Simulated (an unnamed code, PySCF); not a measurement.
Al(H)2(Cl)(MeCN) (C2H5AlClN), SMILES CC#N.[AlH2][Cl] (of its parts, which are bonded in the computed structure), neutral, multiplicity 1. Atoms are numbered in the order given.

```xyz
10

Al     1.0432    -1.0959    -0.0314
H      1.5502    -1.5454     1.4040
H      2.0718    -0.7539    -1.1909
Cl    -0.8192    -1.9728    -0.6731
C     -0.6416     3.1216     0.9147
C     -0.0783     1.8145     0.6301
N      0.3612     0.7740     0.4016
H     -1.7290     3.0975     0.7473
H     -0.1900     3.8749     0.2519
H     -0.4426     3.3937     1.9622
```

The structure is a stationary point at B3LYP-D3(BJ)/def2-SVP. The structure was generated by enumeration; whether it is a known compound was not checked.

Two levels are set side by side: PBE-D3(BJ)/def2-SVP (unnamed code) and B3LYP-D3(BJ)/def2-SVP (unnamed code). Each level has its own optimised geometry; the coordinates shown are those of the second. Frequencies come from the Hessian of PySCF at each geometry. Differences are taken from unrounded values.

```
quantity                            B3LYP-D3(BJ)  PBE-D3(BJ)  PBE-D3(BJ) minus B3LYP-D3(BJ)
----------------------------------  ------------  ----------  -----------------------------
mean bond length (Å)                       1.475       1.482                          0.007
bond Al1–Cl4 (Å)                           2.156       2.161                          0.005
bond Al1–N7 (Å)                            2.037       2.033                         -0.004
bond C5–C6 (Å)                             1.451       1.448                         -0.003
bond C6–N7 (Å)                             1.152       1.165                          0.013
bond Al1–H2 (Å)                            1.587       1.603                          0.016
bond Al1–H3 (Å)                            1.587       1.603                          0.016
bond C5–H8 (Å)                             1.101       1.108                          0.008
bond C5–H9 (Å)                             1.100       1.108                          0.008
bond C5–H10 (Å)                            1.100       1.108                          0.008
highest harmonic wavenumber (cm⁻¹)          3147        3088                            -59
mean harmonic wavenumber (cm⁻¹)             1143        1109                            -34
zero-point energy (kcal/mol)               39.22       38.05                          -1.17
```

Exact exchange shortens and stiffens bonds; PBE has none. Differences between two approximate levels are no errors against the true value.
